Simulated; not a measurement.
Consider the ligand exchange at a Zn–O bond: `C[O][Zn][O]C` + NH₃ → `C[O][Zn][NH2]` + CH₃OH.

Calculated with an electronic-structure code (gas phase, PBE0-D4/def2-TZVP geometries, no zero-point term in ΔE). CBS: MP2 limit from def2 TZ/QZ plus the TZ coupled-cluster correction, frozen cores. This one scheme is used for every species. Scalar relativity is left out up to krypton. One conformer a species, not always the lowest.

| species | CCSD(T)/CBS(def2) energy (Eh) |
| --- | --- |
| `C[O][Zn][O]C` | -2008.43989 |
| NH₃ | -56.50880 |
| `C[O][Zn][NH2]` | -1949.32671 |
| CH₃OH | -115.61712 |

Question: Work out ΔE.

Answer: ΔE = (-1949.32671) + (-115.61712) − (-2008.43989) − (-56.50880) = 0.00486 Eh = +12.8 kJ/mol.

Largest T1 diagnostic among the species: 0.017.

In def2-TZVPP, CCSD(T) changes the Hartree–Fock value by −5.6 kJ/mol (the triples alone add −0.3 kJ/mol) and MP2 changes it by −7.7 kJ/mol. At CCSD(T), def2-SVP lies +14.7 kJ/mol from the extrapolated value and def2-TZVPP −0.3 kJ/mol. Leaving LDA and LC-ωPBE aside and taking each functional with its dispersion term where it has one, the values, not all of them listed here, spread over 7.8 kJ/mol, from PBE0-D4 to B97M-V. LDA lies −4.4 kJ/mol from PBE without D4.

Wall-clock times of runs on species here (4 to 11 atoms): CCSD(T)/def2-SVP single point (2 runs), 0.51 to 0.55 s each on 2 threads; PBE0-D4/def2-TZVP vibrational analysis (4 runs), 7.5 s to 3 min each on 2 to 4 threads. They ran on various AMD EPYC and Arm Neoverse processors (where recorded). Some hosts were shared, and the program was a development build.
